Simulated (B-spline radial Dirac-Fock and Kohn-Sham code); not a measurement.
# Kohn-Sham estimates against Dirac-Fock for the levels of Md⁵⁺

System: the Md⁵⁺ ion, configuration [Rn] 5f10.

The density-functional columns are spherical, spin-unpolarised Dirac-Kohn-Sham results without Breit or QED terms: −ε is minus the orbital energy of the initial state and ΔSCF the difference of two total energies. The reference in the last column comes from Dirac-Fock ΔSCF + Breit + QED. All numbers are from a radial finite-basis atomic code, in eV; a selection of levels is shown. The Kohn-Sham columns are given as differences from the reference. For the 1s level of heavy atoms much of the gap between ΔSCF and the reference is the Breit and QED part, -1027.9 eV here; for other levels the error of the functional can be larger.

| level | PBE −ε − DF | PBE ΔSCF − DF | LDA −ε − DF | LDA ΔSCF − DF | Dirac-Fock |
| --- | --- | --- | --- | --- | --- |
| 1s | +233.1 | +1144.7 | +129.6 | +1037.1 | 145599.6 |
| 2s | -166.7 | +11.4 | -184.6 | -6.2 | 28476.2 |
| 2p1/2 | -80.6 | +157.2 | -90.1 | +147.7 | 27516.7 |
| 2p3/2 | -156.4 | +15.1 | -159.4 | +12.3 | 21434.5 |
| 3s | -124.5 | -70.0 | -129.3 | -74.6 | 7526.6 |
| 3p1/2 | -97.2 | -37.3 | -99.4 | -39.4 | 7088.9 |
| 3p3/2 | -104.0 | -54.9 | -104.5 | -55.3 | 5642.6 |
| 3d3/2 | -78.6 | -18.9 | -78.4 | -18.6 | 4971.5 |
| 3d5/2 | -82.9 | -26.6 | -82.6 | -26.2 | 4698.8 |
| 4s | -76.8 | -52.3 | -78.9 | -54.3 | 2109.8 |
| 4p1/2 | -65.5 | -40.6 | -66.4 | -41.5 | 1906.1 |
| 4p3/2 | -64.1 | -42.2 | -64.8 | -42.9 | 1508.3 |
| 4d3/2 | -48.8 | -26.5 | -48.8 | -26.4 | 1189.5 |
| 4d5/2 | -48.5 | -26.9 | -48.5 | -26.9 | 1119.2 |
| 4f5/2 | -27.0 | -3.9 | -26.5 | -3.3 | 697.7 |
| 4f7/2 | -27.5 | -4.8 | -27.0 | -4.3 | 678.7 |
| 5s | -33.1 | -19.8 | -32.8 | -19.5 | 554.0 |
| 5p1/2 | -27.1 | -14.0 | -26.5 | -13.4 | 467.7 |
| 5p3/2 | -28.4 | -16.5 | -28.5 | -16.5 | 365.1 |
| 5d3/2 | -17.7 | -6.3 | -17.5 | -6.1 | 236.5 |
| 5d5/2 | -17.7 | -6.5 | -17.6 | -6.4 | 221.0 |
| 5f | -7.0 | +2.5 | -6.8 | +2.8 | 77.56 |
| 6s | -11.6 | -3.1 | -11.2 | -2.7 | 135.8 |
| 6p1/2 | -7.1 | +1.0 | -6.6 | +1.5 | 105.7 |
| 6p3/2 | -6.1 | +1.1 | -5.7 | +1.5 | 85.72 |

Values without a named source are computed, but for edge energies of neutral atoms, which are taken from tables.

Cost: one of the runs behind this needed 23 s of wall time on one thread of Intel Xeon Platinum 8488C (Sapphire Rapids). The host was shared with other jobs, which can slow a run.
